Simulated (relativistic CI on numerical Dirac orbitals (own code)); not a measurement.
Radial parameters of Rg LXIV

Computed by Dirac-Coulomb-Breit CI, orbitals from a KLI potential per configuration, model QED, unscaled Slater integrals (own radial code, finite nucleus).

Slater integrals F^k, G^k are unscaled and averaged over j, outside the closed core [Ar] 3d10; ζ comes from projecting the Hamiltonian with its Breit term on Σ l·s of the shell.

- 4s²4p⁶4d¹⁰4f²: F^2(4f,4f) = 476390, F^4(4f,4f) = 313610, F^6(4f,4f) = 230390, ζ(4f) = 100490 cm⁻¹; <r>(4f) = 0.2252, <r^2>(4f) = 0.05732 (bohr units).
- 4s²4p⁶4d⁹4f³: ζ(4d) = 449420, F^2(4f,4f) = 475810, F^4(4f,4f) = 313210, F^6(4f,4f) = 230090, F^2(4d,4f) = 408870, F^4(4d,4f) = 264530, G^1(4d,4f) = 395990, G^3(4d,4f) = 279540, G^5(4d,4f) = 207360, ζ(4f) = 99966 cm⁻¹; <r>(4d) = 0.2457, <r^2>(4d) = 0.06926, <r>(4f) = 0.2254, <r^2>(4f) = 0.05744 (bohr units).
- 4s²4p⁵4d¹⁰4f³: ζ(4p) = 4.3392e+06, F^2(4f,4f) = 475840, F^4(4f,4f) = 313220, F^6(4f,4f) = 230090, F^2(4p,4f) = 418970, G^2(4p,4f) = 323400, G^4(4p,4f) = 239300, ζ(4f) = 99743 cm⁻¹; <r>(4p) = 0.2407, <r^2>(4p) = 0.06625, <r>(4f) = 0.2254, <r^2>(4f) = 0.05744 (bohr units).

Averages of the first 10 configurations, taken without configuration mixing, which lowers the lowest level and can move excited configurations by several eV; other configurations of the list can lie among them:

```json
{"Configuration": "4s²4p⁶4d¹⁰4f²", "Parity": "even", "States": "91", "Average energy above the lowest level (eV)": "55.5"}
{"Configuration": "4s²4p⁶4d⁹4f³", "Parity": "odd", "States": "3640", "Average energy above the lowest level (eV)": "541.1"}
{"Configuration": "4s²4p⁵4d¹⁰4f³", "Parity": "even", "States": "2184", "Average energy above the lowest level (eV)": "1254.3"}
{"Configuration": "4s²4p⁶4d¹⁰4f5s", "Parity": "odd", "States": "28", "Average energy above the lowest level (eV)": "799.8"}
{"Configuration": "4s²4p⁶4d¹⁰4f5p", "Parity": "even", "States": "84", "Average energy above the lowest level (eV)": "1135.1"}
{"Configuration": "4s²4p⁶4d¹⁰5s²", "Parity": "even", "States": "1", "Average energy above the lowest level (eV)": "1564.4"}
{"Configuration": "4s4p⁶4d¹⁰4f³", "Parity": "odd", "States": "728", "Average energy above the lowest level (eV)": "2030.5"}
{"Configuration": "4s²4p⁶4d⁹4f²5s", "Parity": "even", "States": "1820", "Average energy above the lowest level (eV)": "1279.8"}
{"Configuration": "4s²4p⁶4d¹⁰5s5p", "Parity": "odd", "States": "12", "Average energy above the lowest level (eV)": "1894.8"}
{"Configuration": "4s²4p⁶4d¹⁰4f5d", "Parity": "odd", "States": "140", "Average energy above the lowest level (eV)": "1448.1"}
```

Cost: the calculation behind this took 3 s on one thread (processor not recorded).
